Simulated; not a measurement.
Reaction (formal hydrolysis of a C–Cl bond): `Cl[CH2][ZnH]` + H₂O → `O[CH2][ZnH]` + HCl

Calculated with an electronic-structure code (gas phase, PBE0-D4/def2-TZVP geometries, no zero-point term in ΔE). CBS: MP2 limit from def2 TZ/QZ plus the TZ coupled-cluster correction, frozen cores. This one scheme is used for every species. Functionals use def2-TZVPP. B3LYP here is the variant with VWN-RPA as its local correlation; programs differ in this. HSE06 is defined as in plane-wave codes. Scalar relativity is left out up to krypton. One conformer a species, not always the lowest.

```tsv
level	ΔE (kcal/mol)	difference from CCSD(T)/CBS
LDA (SPW92)	10.6	-3.6
PBE-D4	11.7	-2.5
revPBE-D4	11.9	-2.3
BLYP-D4	11.0	-3.2
r2SCAN-D4	12.3	-1.9
B97M-V	11.6	-2.6
PBE0-D4	12.7	-1.5
B3LYP-D4	11.8	-2.4
r2SCANh-D4	12.7	-1.5
r2SCAN0-D4	13.1	-1.1
HSE06-D4	12.7	-1.5
BHLYP-D4	12.7	-1.5
CAM-B3LYP-D4	11.3	-2.9
ωB97M-V	12.6	-1.6
B2PLYP	12.3	-1.9
PBE-QIDH	13.6	-0.6
PBE	11.3	-2.9
revPBE	11.4	-2.8
PBE0	12.4	-1.8
B3LYP	11.2	-3.0
r2SCANh	12.6	-1.6
r2SCAN0	13.0	-1.2
HSE06	12.4	-1.8
CAM-B3LYP	11.0	-3.2
LC-ωPBE	11.9	-2.3
RPA@PBE/def2-TZVPP	11.6	-2.6
HF/def2-SVP	9.7	-4.5
MP2/def2-SVP	9.9	-4.3
CCSD/def2-SVP	8.7	-5.5
CCSD(T)/def2-SVP	8.6	-5.6
HF/def2-TZVPP	12.8	-1.4
MP2/def2-TZVPP	14.1	-0.1
CCSD/def2-TZVPP	12.4	-1.8
CCSD(T)/def2-TZVPP	12.6	-1.6
HF/def2-QZVPP	12.9	-1.3
MP2/def2-QZVPP	15.0	0.8
SCS-MP2/def2-QZVPP	14.1	-0.1
HF/CBS(def2)	12.9	-1.3
MP2/CBS(def2)	15.6	1.4
CCSD/CBS(def2)	14.0	-0.2
CCSD(T)/CBS	14.2	0
```

Largest T1 diagnostic among the species: 0.014.

From BLYP to BHLYP (50 % exact exchange), in def2-TZVPP and without D4, ΔE moves by +1.8 kcal/mol. At CCSD(T), def2-SVP lies −5.6 kcal/mol from the extrapolated value and def2-TZVPP −1.6 kcal/mol. Leaving LDA and LC-ωPBE aside and taking each functional with its dispersion term where it has one, the values spread over 2.5 kcal/mol, from BLYP-D4 to PBE-QIDH. LDA lies −0.7 kcal/mol from PBE without D4.

Wall times of runs on species here (2 to 7 atoms): CCSD(T)/def2-SVP single point (2 runs), 0.1 to 0.15 s each; BLYP-D4/def2-TZVPP single point (4 runs), 0.2 to 2.1 s each; BHLYP-D4/def2-TZVPP single point (4 runs), 0.25 to 3.2 s each; LC-wPBE/def2-TZVPP single point (2 runs), 2.2 to 2.6 s each; B97M-V/def2-TZVPP single point (4 runs), 0.55 to 11 s each; PBE0-D4/def2-TZVP vibrational analysis (4 runs), 0.8 to 85 s each. They ran on 2 threads of Arm Neoverse V1 or Arm Neoverse V2 (where recorded). Some hosts were shared, and the program was a development build.
